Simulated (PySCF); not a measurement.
PySCF input:

```python
from pyscf import gto, scf, dft

mol = gto.M(
    atom='''
    Be   -0.00244410    0.49155060   -0.08914113
    F     1.18983741   -0.20123978   -0.52014940
    F    -1.18875115   -0.01722715    0.55976768
    ''',
    basis='def2-tzvpd',
    charge=-1,
    spin=1,
    verbose=4,
)

mf = dft.UKS(mol, xc='mn15').density_fit(auxbasis='def2-universal-jkfit')
mf.grids.level = 4
mf.conv_tol = 1e-9
mf.max_cycle = 100
mf.max_memory = 1500
mf.kernel()
if not mf.converged:
    mf = mf.newton()
    mf.kernel(mf.make_rdm1())
for _ in range(2):
    mo, _, stable, _ = mf.stability(return_status=True)
    if stable:
        break
    mf.kernel(mf.make_rdm1(mo, mf.mo_occ))
mf.analyze()
```

Task: Predict the final energy.

Result: -214.51549 Eh (MN15/def2-TZVPD).
